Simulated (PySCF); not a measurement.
Choosing a molecule for a target property.

Species are written as SMILES; each is one conformer at its optimised geometry, gas phase, non-relativistic unless stated; the electronic structure was computed with PySCF and density fitting.

The conformers computed, where there is a choice (atom-mapped SMILES and torsion angles):
- `[CH2:1][N:2]([CH3:3])/[C:4]([Cl:5])=[CH:6]\[CH2:7][CH3:8]`: C1–N2–C4–Cl5 -144°, C4–C6–C7–C8 -119°
- `[O:1]=[C:2]1[CH:3]=[CH:4][CH2:5][C:6]1[O:7][CH:8]([F:9])[F:10]`: C5–C6–O7–C8 -172°, C6–O7–C8–F9 -154°
- `[CH:1]#[C:2]/[C:3](=[CH:4]\[O:5][CH3:6])[O:7][C:8]([F:9])[F:10]`: C3–C4–O5–C6 -1°, C2–C3–O7–C8 -165°, C3–O7–C8–F9 -176°

Question: Wanted: smallest rotational constant between 2 GHz and 3 GHz (GFN2-xTB) and isotropic g value above 2.0026 (unrestricted B3LYP/pcH-1, mean-field spin–orbit), at GFN2-xTB geometries. Which candidate meets both?
A. `O=C1C=CC[C]1OC(F)F` [radical]
B. `C1=CC[C@]1(F)[CH2]` [radical]
C. `C#C/C(=C\OC)O[C](F)F` [radical]
D. `C1CC(=C1F)[CH2]` [radical]
E. `[CH2]N(C)/C(Cl)=C\CC` [radical]
F. `C=C[C]=C(C)F` [radical]

Answer: D. Computed values:
| species | smallest rotational constant | isotropic g value |
| --- | --- | --- |
| C#C/C(=C\OC)O[C](F)F [radical] | 0.602 GHz | 2.00333 |
| O=C1C=CC[C]1OC(F)F [radical] | 0.744 GHz | 2.00456 |
| [CH2]N(C)/C(Cl)=C\CC [radical] | 0.841 GHz | 2.00268 |
| C=C[C]=C(C)F [radical] | 1.652 GHz | 2.00217 |
| C1CC(=C1F)[CH2] [radical] | 2.250 GHz | 2.00318 |
| C1=CC[C@]1(F)[CH2] [radical] | 3.188 GHz | 2.00251 |

Cost: 6 timed runs behind this (inputs of 12 to 19 atoms) took 28 s to 3 min of wall time each (median 70 s), on one thread of various AMD EPYC and Arm Neoverse processors. The hosts were shared with other jobs.
